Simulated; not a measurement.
Species: 2-methylselanylselenophene, C5H6Se2 (charge 0, singlet). SMILES: [se]1cccc1[Se]C
Geometry: optimised at B3LYP-D3(BJ)/def2-TZVP.

Quantity: vertical ionisation energy (to the doublet state of charge +1; each state is the SCF solution reached for its spin; the UHF <S^2> is 0.88 for the doublet (pure: 0.75); for the singlet the Hartree-Fock reference is unstable and T1 is 0.014), in eV. Correlated levels leave the core frozen unless marked. UHF or UKS for open shells. Spin-orbit coupling is left out. Frozen are the shells of the preceding noble gas and the d and f shells that filled before the atom's block. Non-relativistic. 

```tsv
level	program	vertical ionisation energy (eV)
SVWN5/def2-TZVPD	unnamed code	8.15
PBE/def2-TZVPD	unnamed code	…
r2SCAN/def2-TZVPD	unnamed code	8.06
B3LYP/def2-TZVPD	unnamed code	8.15
PBE0/def2-TZVPD	unnamed code	8.18
CAM-B3LYP/def2-TZVPD	unnamed code	8.35
wB97M-V/def2-TZVPD	unnamed code	…
wB97X-V/def2-TZVPD	unnamed code	…
CCSD/aug-cc-pVDZ	unnamed code	8.25
```

Question: Some entries are withheld; supply them.

Answer: 
- PBE/def2-TZVPD, vertical ionisation energy (eV): 7.94
- wB97M-V/def2-TZVPD, vertical ionisation energy (eV): 8.36
- wB97X-V/def2-TZVPD, vertical ionisation energy (eV): 8.40
